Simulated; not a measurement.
Calculated with an electronic-structure code (gas phase, PBE0-D4/def2-TZVP geometries, no zero-point term in ΔE). CBS: MP2 limit from def2 TZ/QZ plus the TZ coupled-cluster correction, frozen cores. Functionals use def2-TZVPP. B3LYP here is the variant with VWN-RPA as its local correlation; programs differ in this. HSE06 is defined as in plane-wave codes. For Sc outer-core shells are correlated without core-valence functions, which leaves a few kJ/mol of doubt a bond. Scalar relativity is left out up to krypton. Each species was taken in one conformer, which may not be the lowest.

`[NH2][Sc]([NH2])[OH]` + `CCC(C)N` → `[NH2][Sc]([NH2])[NH2]` + `CCC(C)O`  (formal exchange of groups at the Sc–O bond)

Task: Is it downhill or uphill in electronic energy at CCSD(T)/CBS, and by how much? (Best estimate.)

Result: Computed: Uphill: ΔE = +20.0 kcal/mol.

Task: What do these levels give: BLYP-D4, B3LYP-D4, r2SCANh-D4, revPBE, B3LYP, HSE06, BHLYP, RPA@PBE/def2-TZVPP, MP2/def2-SVP, HF/def2-TZVPP, MP2/def2-QZVPP, CCSD/CBS(def2)? (Estimate.)

Result: The calculation gave: BLYP-D4 18.7, B3LYP-D4 19.0, r2SCANh-D4 18.9, revPBE 17.7, B3LYP 18.6, HSE06 18.7, BHLYP 19.2, RPA@PBE/def2-TZVPP 18.9, MP2/def2-SVP 24.2, HF/def2-TZVPP 19.0, MP2/def2-QZVPP 21.1, CCSD/CBS(def2) 20.0 kcal/mol.

Task: What do rigid-rotor, harmonic-oscillator terms from PBE0-D4/def2-TZVP frequencies (298.15 K, 1 bar) make of the CCSD(T)/CBS value? (An estimate is asked.)

Result: The calculation gave: ΔZPE = -0.8 kcal/mol, ΔH = +19.4 kcal/mol, ΔS = -6 J/(mol·K), ΔG = +19.8 kcal/mol.

Largest T1 diagnostic among the species: 0.015.

From BLYP to BHLYP (50 % exact exchange), in def2-TZVPP and without D4, ΔE moves by +1.2 kcal/mol. Leaving LDA and LC-ωPBE aside and taking each functional with its dispersion term where it has one, the values, not all of them listed here, spread over 1.5 kcal/mol, from PBE-D4 to PBE-QIDH. LDA lies +1.0 kcal/mol from PBE without D4.

Wall times of runs on species here (9 to 16 atoms): BLYP-D4/def2-TZVPP single point (4 runs), 1.4 to 3.4 s each; LC-wPBE/def2-TZVPP single point (4 runs), 1.8 to 4.2 s each; B3LYP-D4/def2-TZVPP single point (4 runs), 2.9 to 6.5 s each; CCSD(T)/def2-SVP single point (4 runs), 3.3 to 8.5 s each; MP2/def2-QZVPP single point (4 runs), 9.5 to 35 s each; CCSD(T)/def2-TZVPP single point (4 runs), 86 s to 11 min each. They ran on 4 threads of various Arm Neoverse and Intel Xeon processors. The hosts were shared, and the program was a development build.
